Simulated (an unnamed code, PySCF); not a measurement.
Al2(mu-H)2(F)4 (Al2F4H2), SMILES [F][AlH][F].[F][AlH][F] (of the two monomers; the molecule is their bridged dimer), neutral, multiplicity 1.

The structure is a stationary point at PBE0-D3(BJ)/def2-SVP. The isomer is the one that the SMILES or the coordinates give; other isomers of the formula were not compared.

Vertical ionisation energy (IE) and electron affinity (EA) in eV. Rows of orbital energies are one-electron estimates. Where ΔSCF, EOM or ADC give a negative EA the extra electron is unbound and the value depends on the basis.

```json
[
 {"level": "−ε(HOMO), −ε(LUMO), PBE/def2-TZVP (PySCF)", "IE": "9.09", "EA": "2.74"},
 {"level": "ΔSCF, CAM-B3LYP/def2-SVPD (unnamed code), final states of multiplicity 2 and 2", "IE": "…", "EA": "…"}
]
```

**Question.** Complete the blanks. (An estimate is asked for; the answer gives what the named calculation found.)

**Answer.** 
- ΔSCF, CAM-B3LYP/def2-SVPD (unnamed code), final states of multiplicity 2 and 2, IE: 13.34
- ΔSCF, CAM-B3LYP/def2-SVPD (unnamed code), final states of multiplicity 2 and 2, EA: 0.23

**Question.** What vertical singlet–triplet gap does ΔSCF give with CAM-B3LYP/def2-SVPD (unnamed code)? (The exact figures need the calculation; the answer reports its results.)

**Answer.** 7.17 eV (triplet above singlet where positive).
